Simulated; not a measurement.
Someone meant to run CAM-B3LYP/6-31G on C$_{2}$F$_{5}$, charge +1, singlet, geometry from GFN2-xTB (a state made from the parent by changing its charge).

The program was given this input:
Input:
```yaml
crystal:
  periodic: [false, false, false]
  atoms:
    - {symbol: F, position_ang: [1.33876557, -1.30567847, -0.13426292]}
    - {symbol: C, position_ang: [0.89470768, -0.14295715, -0.05303785]}
    - {symbol: F, position_ang: [1.69231790, 0.72838281, 0.34732500]}
    - {symbol: C, position_ang: [-0.67709133, 0.14362895, -0.10956020]}
    - {symbol: F, position_ang: [-0.94545077, -0.11469569, 1.17852704]}
    - {symbol: F, position_ang: [-0.93554188, 1.38027540, -0.39666430]}
    - {symbol: F, position_ang: [-1.29516840, -0.68873192, -0.88652611]}
basis:
  gaussian:
    orbital: 6-31G
hamiltonian:
  xc: cam_b3lyp
total_charge: 1
```

Output, abridged:

```
Error: YAML parse error: error: line 13 column 5: unknown field `orbital`, expected one of orbitals, fitting, final_grid, nuclear_model, ghost_atoms, point_charges, symmetry_tolerance_ang, pivot_positions_ang, initial_orbitals, maximum_overlap, occupation
  --> <input>:13:5
   |
11 | basis:
12 |   gaussian:
13 |     orbital: 6-31G
   |     ^ unknown field `orbital`, expected one of orbitals, fitting, final_grid, nuclear_model, ghost_atoms, point_charges, symmetry_tolerance_ang, pivot_positions_ang, initial_orbitals, maximum_overlap, occupation
14 | hamiltonian:
15 |   xc: cam_b3lyp
   |
```

Question: What went wrong, and how is it mended?

Answer: A key is misspelt. The program stops before any SCF cycle: `Error: YAML parse error: error: line 13 column 5: unknown field 'orbital', expected one of orbitals, fitting, final_grid, nuclear_model, ghost_atoms, point_charges, symmetry_tolerance_ang, pivot_positions_ang, initial_orbitals, maximum_overlap, occupation`. Mend: orbitals.
Input:
```diff
   gaussian:
-    orbital: 6-31G
+    orbitals: 6-31G
 hamiltonian:
```
The mended run converges to -574.65925 Eh.
